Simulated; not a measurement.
SiHMe2Cl (C₂H₇ClSi), 11 atoms. Hardware: 4 threads of Arm Neoverse V2 on a shared host.

Q: How many basis functions does each of these runs have, and roughly what does it cost? HF/STO-3G, charge 0 singlet, energy; HF/6-31G, charge 0 singlet, energy; PBE-D4/def2-TZVP, charge 0 singlet, energy and forces, from earlier orbitals; BHLYP-D4/def2-TZVP, charge 0 singlet, energy, from earlier orbitals; revPBE-D4/def2-TZVP, charge 0 singlet, energy, from earlier orbitals; B3LYP-D4/6-31G, charge 0 singlet, energy; r2SCAN-D4/def2-TZVP, charge 0 singlet, energy, from earlier orbitals; PBE0-D4/def2-TZVP, charge 0 triplet at the geometry of the charge 0 singlet, energy; r2SCAN-D4/def2-TZVP, charge 1 doublet at the geometry of the charge 0 singlet, energy, from earlier orbitals; PBE-D4/def2-TZVPD, charge 0 singlet, energy, from earlier orbitals; PBE-D4/def2-TZVP, charge 1 doublet at the geometry of the charge 0 singlet, energy, from earlier orbitals; r2SCAN-D4/def2-TZVPD, charge -1 doublet at the geometry of the charge 0 singlet, energy, from earlier orbitals.

A: Other jobs shared the machine, so times can vary by a factor of up to 3. A dash marks memory too small to be measured apart from the calling script's.

| run | functions | fitting or Cholesky vectors | wall time | peak host memory (GiB) |
| --- | --- | --- | --- | --- |
| HF/STO-3G, charge 0 singlet, energy | 35 | 432 | 0.1 s | – |
| HF/6-31G, charge 0 singlet, energy | 58 | 758 | 0.2 s | – |
| B3LYP-D4/6-31G, charge 0 singlet, energy | 58 | 758 | 0.6 s | – |
| revPBE-D4/def2-TZVP, charge 0 singlet, energy, from earlier orbitals | 178 | 1176 | 1.1 s | – |
| PBE-D4/def2-TZVP, charge 0 singlet, energy and forces, from earlier orbitals | 178 | 1176 | 1.4 s | – |
| BHLYP-D4/def2-TZVP, charge 0 singlet, energy, from earlier orbitals | 178 | 1317 | 1.5 s | – |
| PBE-D4/def2-TZVPD, charge 0 singlet, energy, from earlier orbitals | 226 | 1260 | 1.8 s | – |
| r2SCAN-D4/def2-TZVP, charge 0 singlet, energy, from earlier orbitals | 178 | 1176 | 2.4 s | – |
| PBE-D4/def2-TZVP, charge 1 doublet at the geometry of the charge 0 singlet, energy, from earlier orbitals | 178 | 1176 | 4.5 s | – |
| PBE0-D4/def2-TZVP, charge 0 triplet at the geometry of the charge 0 singlet, energy | 178 | 1204 | 10 s | 0.75 |
| r2SCAN-D4/def2-TZVP, charge 1 doublet at the geometry of the charge 0 singlet, energy, from earlier orbitals | 178 | 1176 | 11 s | – |
| r2SCAN-D4/def2-TZVPD, charge -1 doublet at the geometry of the charge 0 singlet, energy, from earlier orbitals | 226 | 1260 | 19 s | – |
